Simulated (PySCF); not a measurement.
Mean polarisability (bohr³) of eight silicon and germanium compounds: PBE beside B3LYP, computed with PySCF for isolated molecules in the bases named; differences from unrounded values. The eight are the first of their class met in an unordered collection, after screening for sound electronic states; none was chosen by its value. Each molecule has one DFT geometry for both levels.

```
molecule                                         basis  B3LYP    PBE  difference
-------------------------------------------  ---------  -----  -----  ----------
ClH7OSi3, SMILES Cl[SiH2][SiH2]O[SiH3]       def2-TZVP   93.8   97.6         3.8
C4H7FSi, SMILES C=C/C=C\[SiH2]F              def2-TZVP   78.7    [?]         [?]
B(H)(Me)(OSiH3) (CH7BOSi), SMILES CBO[SiH3]  def2-TZVP   56.6    [?]         [?]
C₂H₈O₂Si, SMILES CO[SiH2]OC                  def2-TZVP   57.1    [?]         [?]
C4H8Si, SMILES C#CC[SiH2]C                   def2-TZVP   73.3   75.4         2.1
C3H8FNSi, SMILES C=C(F)C[SiH2]N              def2-TZVP   71.2   73.5         2.2
C2H9NSi3, SMILES C([SiH3])#C[SiH2]N[SiH3]    def2-TZVP  112.3  117.5         5.2
C₄H₁₁NSi, SMILES CNC1([SiH3])CC1             def2-TZVP   83.0   86.0         3.0
```

Problem. Fill in the missing entries. (An estimate is asked for; the answer gives what the named calculation found.)

Solution. 
- B(H)(Me)(OSiH3) (CH7BOSi), SMILES CBO[SiH3], PBE: 59.1
- B(H)(Me)(OSiH3) (CH7BOSi), SMILES CBO[SiH3], difference: 2.5
- C₂H₈O₂Si, SMILES CO[SiH2]OC, PBE: 59.4
- C₂H₈O₂Si, SMILES CO[SiH2]OC, difference: 2.3
- C4H7FSi, SMILES C=C/C=C\[SiH2]F, PBE: 80.4
- C4H7FSi, SMILES C=C/C=C\[SiH2]F, difference: 1.7

PBE lies below B3LYP in 0 and above it in 8 of the eight; the mean signed difference is 2.9 and the largest 5.2 bohr³.
